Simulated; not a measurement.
Trial structure: [BH(SiH3)]+, start shape: linear.

```xyz
6

B      0.0000     0.0000     1.3785
H      0.0000     0.0000     2.5524
Si     0.0000     0.0000    -0.6122
H      1.3951     0.0000    -1.1062
H     -0.6976    -1.2082    -1.1062
H     -0.6976     1.2082    -1.1062
```
Charge +1, spin multiplicity 1.

**Question.** Describe the outcome of relaxing it with PBE/def2-TZVP, restricted.

**Answer.** After 5 energy evaluations the energy has fallen by 2.61 kcal/mol and the intended bonds are there, in a shape that is linear. The end point (C3v): minimum.

Final geometry:
```xyz
6

B      0.0000     0.0000     1.2910
H      0.0000     0.0000     2.4818
Si     0.0000     0.0000    -0.7030
H      1.4600     0.0000    -1.0232
H     -0.7300    -1.2644    -1.0232
H     -0.7300     1.2644    -1.0232
```

Bonds are judged by distance (1.2 times the sum of covalent radii, 1.32 for bridging hydrogen, 1.5 where pieces are held stiffly; atoms across a flat four-ring of two O, N, S or halogen bridges, and doubly bridged s-block atoms, are not joined).
